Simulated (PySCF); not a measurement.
**Calculated NMR parameters of furfural**

```yaml
Formula: C5H4O2
SMILES: O=Cc1ccco1
InChI: InChI=1S/C5H4O2/c6-4-5-2-1-3-7-5/h1-4H
Point_group_of_the_computed_structure: Cs
Degrees_of_unsaturation: 4
Carbon_signals: 5
Proton_signals: 4
```

Molfile (atoms numbered from 1):
```
C5H4O2
     RDKit          3D

 11 11  0  0  0  0  0  0  0  0999 V2000
   -2.6615    0.9450    0.6591 O   0  0  0  0  0  0  0  0  0  0  0  0
   -1.9661   -0.0398    0.5969 C   0  0  0  0  0  0  0  0  0  0  0  0
   -0.5791   -0.0237    0.1765 C   0  0  0  0  0  0  0  0  0  0  0  0
    0.2651    0.9721   -0.2213 C   0  0  0  0  0  0  0  0  0  0  0  0
    1.5056    0.3534   -0.5039 C   0  0  0  0  0  0  0  0  0  0  0  0
    1.3259   -0.9734   -0.2582 C   0  0  0  0  0  0  0  0  0  0  0  0
    0.0748   -1.2179    0.1530 O   0  0  0  0  0  0  0  0  0  0  0  0
   -2.3495   -1.0455    0.8634 H   0  0  0  0  0  0  0  0  0  0  0  0
    0.0056    2.0159   -0.2942 H   0  0  0  0  0  0  0  0  0  0  0  0
    2.4142    0.8226   -0.8450 H   0  0  0  0  0  0  0  0  0  0  0  0
    1.9789   -1.8279   -0.3311 H   0  0  0  0  0  0  0  0  0  0  0  0
  1  2  2  0
  2  3  1  0
  3  4  2  0
  4  5  1  0
  5  6  2  0
  6  7  1  0
  7  3  1  0
  2  8  1  0
  4  9  1  0
  5 10  1  0
  6 11  1  0
M  END
```

[PySCF 2.14: σ from GIAO-B97-2/pcSseg-2; PBE0-D3(BJ)/def2-TZVP geometry; a single conformation; non-relativistic; in vacuum]

Referencing at the same level of theory: $^{1}$H, $^{13}$C against TMS; H2O for $^{17}$O.

| carbon | δC, type | δH (multiplicity) | HMBC from (2–3 bonds) | span of the C tensor (ppm) |
| --- | --- | --- | --- | --- |
| C2 | 184.5, CH | 10.14 (s) | H9 | 177 |
| C3 | 161.7, C | – | H8, H11, H9, H10 | 141 |
| C4 | 122.3, CH | 7.56 (m) | H8, H11, H10 | 188 |
| C5 | 119.1, CH | 6.80 (m) | H11, H9 | 178 |
| C6 | 153.5, CH | 7.70 (m) | H9, H10 | 158 |

Other nuclei:
```json
{"atoms": "O1", "nucleus": "$^{17}$O", "environment": "aldehyde oxygen", "δ (ppm)": "611.1", "σ (ppm)": "-283.4"}
{"atoms": "O7", "nucleus": "$^{17}$O", "environment": "aromatic ring oxygen", "δ (ppm)": "303.9", "σ (ppm)": "23.7"}
```

Carbon types of the structure: 1 × C, 4 × CH, which accounts for all hydrogens. δC 184.5: aldehyde carbonyl carbon; low-lying n→π* states of the double bond to the heteroatom give a large paramagnetic term (-246 ppm). δC 161.7: substituted aromatic carbon next to the ring oxygen. δC 153.5: aromatic CH next to the ring oxygen. δC 122.3, 119.1: aromatic CH. δH 10.14: hydrogen on an aldehyde carbonyl carbon; the C=O anisotropy and electron withdrawal place aldehyde protons far downfield.

Shifts are as computed. Against solution values, carbons near 30 ppm lie about +3 ppm off and those near 130 ppm about +7 ppm. Of 1309 compounds with measured shifts, 239 miss one by over three times the rms of a fit or turn the order of signals round; such compounds aren't used in these exercises. Unscaled 17O shifts of doubly bonded oxygen tend to come out too high, by tens of ppm or more. Experimental scales use liquid or dissolved standards, which lie at an offset from isolated H2O (liquid H2O: subtract about 36 ppm). Multiplicities follow the n + 1 count of equivalent neighbours, as no J values were calculated; m marks all less simple cases, F and P coupling included.

Timing: the B97-2/pcSseg-2 NMR shielding run behind this (11 atoms in its input) took 49 s on 2 threads of AMD EPYC, with a peak memory of 1.9 GiB. The host was shared with other jobs, which can slow a run.
